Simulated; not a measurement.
Ligand exchange: GaH2(CH3) + SiH(NH2)3 → GaH2(NH2) + SiH(CH3)(NH2)2

Species: GaH2(CH3), singlet; SiH(NH2)3, singlet; GaH2(NH2), singlet; SiH(CH3)(NH2)2, singlet. The partners trade CH3 for NH2: Ga–CH3 and Si–NH2 bonds give way to Ga–NH2 and Si–CH3.

Shapes, held fixed at every level: PBE0-D4/def2-TZVP. Flexible molecules stand in one conformer, not always the lowest. Programs: an electronic-structure code. Electronic energies: no zero-point or thermal term.

```csv
level,kind,ΔE (kJ/mol),less CCSD(T)/def2-TZVPP
HF/def2-TZVPP,Hartree–Fock,+6.5,+6.4
SPW92/def2-TZVPP,LDA,-3.8,-3.9
PBE-D4/def2-TZVPP,GGA,-3.1,-3.2
B3LYP-D4/def2-TZVPP,global hybrid,+0.3,+0.2
PBE0-D4/def2-TZVPP,global hybrid,+0.7,+0.6
CCSD(T)/def2-SVP,coupled cluster or CI,-13.6,-13.7
CCSD/def2-SVP,coupled cluster or CI,-11.6,-11.7
CCSD(T)/def2-TZVPP,coupled cluster or CI,+0.1,0.0
```

The highest level, CCSD(T)/def2-TZVPP, gives ΔE = +0.1 kJ/mol; the levels span -13.6 to +6.5. That is about zero within the method's error. They disagree on the sign: 4 of 8 are positive. The column of differences is taken from that level and isn't an error. No measured value is set beside it here. Relativity is left out for Ga. Outer-core shells of Ga are correlated, in sets that cover them unevenly.

Cost: 27 timed runs behind this (inputs of 6 to 12 atoms) took 0.25 s to 1.8 min of wall time each (median 2.2 s), on 2 to 4 threads of various AMD EPYC and Arm Neoverse processors (where recorded). Some hosts were shared, and the program was a development build.
